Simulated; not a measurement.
Reaction (redistribution): `C[S][Zn][NH2]` + `C[Si](F)(F)Cl` → `[CH3][Zn][NH2]` + `CS[Si](F)(F)Cl`

Isolated molecules relaxed with PBE0-D4/def2-TZVP; ΔE leaves out vibrations. CCSD(T)/CBS is the MP2 limit (def2-TZVPP, def2-QZVPP) plus CCSD(T) − MP2 in def2-TZVPP, frozen cores. DFT in def2-TZVPP. Scalar relativity is left out up to krypton. One conformer a species, not always the lowest.

`C[S][Zn][NH2]`:

Cartesian coordinates in Å:
```
C 2.009 -0.062 -0.465
S 0.580 -0.064 -1.599
Zn -1.092 0.018 -0.244
N -2.428 0.089 0.983
H 2.900 -0.104 -1.093
H 2.007 -0.933 0.189
H 2.050 0.848 0.132
H -3.033 -0.714 1.074
H -2.994 0.923 1.022
```

`C[Si](F)(F)Cl`:

Cartesian coordinates in Å:
```
C 0.362 0.377 0.868
Si -0.220 -0.294 -0.734
F -0.040 0.769 -1.891
F 0.621 -1.566 -1.154
Cl -2.176 -0.834 -0.688
H 1.418 0.651 0.799
H -0.212 1.264 1.141
H 0.246 -0.367 1.658
```

`[CH3][Zn][NH2]`:

```xyz
8

C     0.445    0.141   -1.559
Zn   -0.070    0.000    0.292
N    -0.511   -0.016    2.060
H    -0.191    0.858   -2.083
H     0.359   -0.822   -2.067
H     1.479    0.482   -1.650
H    -0.025   -0.643    2.683
H    -1.486   -0.001    2.324
```

`CS[Si](F)(F)Cl`:

```xyz
9

C     0.768    0.196    1.344
S    -0.177   -1.168    0.588
Si   -0.704   -0.227   -1.195
F    -1.532    1.098   -0.945
F     0.564    0.245   -2.013
Cl   -1.795   -1.492   -2.325
H     0.135    1.067    1.504
H     1.111   -0.177    2.308
H     1.631    0.457    0.734
```

CCSD(T)/CBS gives +13.0 kcal/mol.

(1) Another level gave +14.7 kcal/mol. Which?
A. RPA@PBE/def2-TZVPP
B. BHLYP/def2-TZVPP
C. CAM-B3LYP/def2-TZVPP
D. ωB97M-V/def2-TZVPP

Largest T1 diagnostic among the species: 0.014.

Results:

(1) B. BHLYP 14.7, CAM-B3LYP 13.2, RPA@PBE/def2-TZVPP 11.3, ωB97M-V 12.3 kcal/mol.

Leaving LDA and LC-ωPBE aside and taking each functional with its dispersion term where it has one, the values, not all of them listed here, spread over 3.3 kcal/mol, from revPBE-D4 to BHLYP-D4. LDA lies −0.7 kcal/mol from PBE without D4. From r2SCAN to r2SCAN0 (25 % exact exchange), in def2-TZVPP and without D4, ΔE moves by +0.9 kcal/mol. In def2-TZVPP, CCSD(T) changes the Hartree–Fock value by −5.5 kcal/mol (the triples alone add −0.8 kcal/mol) and MP2 changes it by −6.5 kcal/mol.

CCSD(T)/CBS has its own doubt, a few kJ/mol, so smaller differences from it don't rank the levels.

Wall times of runs on species here (8 to 9 atoms): revPBE-D4/def2-TZVPP single point (4 runs), 1 to 2.5 s each; LC-wPBE/def2-TZVPP single point (2 runs), 1.2 to 2.5 s each; BHLYP-D4/def2-TZVPP single point (4 runs), 1.4 to 4.3 s each; wB97M-V/def2-TZVPP single point (4 runs), 4.9 to 14 s each; PBE0-D4/def2-TZVP relaxation (4 runs), 10 to 47 s each; CCSD(T)/def2-TZVPP single point (2 runs), 46 s to 4.4 min each. They ran on 4 threads of various Arm Neoverse and Intel Xeon processors. The hosts were shared with other jobs. The program was a development build.
